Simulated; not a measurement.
O$_{2}$, charge -1, doublet, geometry from GFN2-xTB (a state made from the parent by changing its charge; the spin is typed, not shown lowest) (a gas-phase anion, which may not be bound at this level).

The program was given this input:
Input:
```yaml
crystal:
  periodic: [false, false, false]
  atoms:
    - {symbol: O, position_ang: [-0.00000000, -0.00000000, -0.67067238]}
    - {symbol: O, position_ang: [0.00000000, 0.00000000, 0.67067238]}
basis:
  gaussian:
    orbitals: 6-311G__.json
hamiltonian:
  xc: b3lyp
total_charge: -1
magnetization: {spin_polarized: true, initial_magnetization: 1}
```
The basis file holds 6-311G** in the JSON format of the Basis Set Exchange.

Problem. What does this run give for the number of basis functions, total energy, <S^2>?

Solution. 
```yaml
number_of_basis_functions: 36
total_energy: -150.3540 Eh
"<S^2>": 0.753
```

A gas-phase anion may not be bound at this level; its values then depend on the basis.
